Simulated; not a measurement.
Two structures of C2H9FSi, closed shell, reached by relaxing down either side of one saddle point (PBE0-D4/def2-TZVP). Energies are electronic, without zero-point energy. Computed with an electronic-structure code (basis: def2-TZVPP and def2-QZVPP); correlated methods freeze the cores. Extrapolation: Hartree–Fock as exp(−7.88 √X), correlation as X^−2.97. First:

```
13
angstrom
Si -0.2675 0.3090 0.6886
H 1.1456 0.6905 1.0499
C -0.3504 -1.5458 0.5084
C -0.7393 1.2059 -0.8775
H -1.0939 0.7708 1.8373
H 2.2389 0.2536 -0.1231
F 2.6840 -0.0614 -0.8771
H 0.3156 -1.8813 -0.2903
H -1.3664 -1.8646 0.2624
H -0.0537 -2.0459 1.4329
H -0.6646 2.2880 -0.7504
H -0.0809 0.9121 -1.6984
H -1.7674 0.9691 -1.1627
```

Second:

```
13
angstrom
Si -0.2973 0.6113 0.6578
H 2.7934 -1.1265 -1.1837
C -0.6253 -1.1859 0.9869
C -0.6000 1.0848 -1.1114
H -1.0993 1.4667 1.5737
H 2.6746 -0.6246 -0.6435
F 1.2484 0.9085 0.9980
H -0.0199 -1.8207 0.3352
H -1.6781 -1.4214 0.8075
H -0.3951 -1.4425 2.0235
H -0.3578 2.1361 -1.2824
H 0.0077 0.4796 -1.7888
H -1.6513 0.9345 -1.3728
```

Task: Which bonds change from the first to the second?

Result: C₂H₈Si (C[SiH2]C) + HF → C₂H₇FSi (C[SiH](C)F) + H₂; bonds formed: Si1–F7, H2–H6; bonds broken: Si1–H2, H6–F7.

Task: Give the saddle point's structure and its height above each. (An estimate is asked for; the value comes from the calculation.)

Result: Computed: 1.535 eV above the first and 2.742 eV above the second (CCSD(T) at an estimated basis limit (MP2 extrapolated from triple and quadruple zeta, plus CCSD(T) − MP2 in triple zeta)).
```tsv
atom	x (Å)	y (Å)	z (Å)
Si1	0.1682	0.2767	0.4140
H2	1.6248	-0.5672	0.0418
C3	-0.5593	-1.4364	0.6940
C4	-0.5433	0.9699	-1.1553
H5	-0.1502	0.9877	1.6752
H6	1.9617	0.3308	0.1247
F7	1.7524	1.4884	0.3632
H8	-0.4481	-2.0842	-0.1789
H9	-1.6267	-1.3369	0.9170
H10	-0.0910	-1.9326	1.5477
H11	-0.2974	2.0249	-1.2743
H12	-0.1608	0.4263	-2.0226
H13	-1.6302	0.8526	-1.1469
```

No T1 diagnostic of these runs exceeds 0.012.

For scale, one of the runs: CCSD(T)/def2-TZVPP, 261 basis functions, launched by `dft run in.yaml --threads 4 --pin off --events-out ev --progress --plain --max-ram 9574MiB`. The run took 4 min on 4 CPU threads of an Arm Neoverse N1 (shared host), with 6.3 GiB of host memory at its peak.
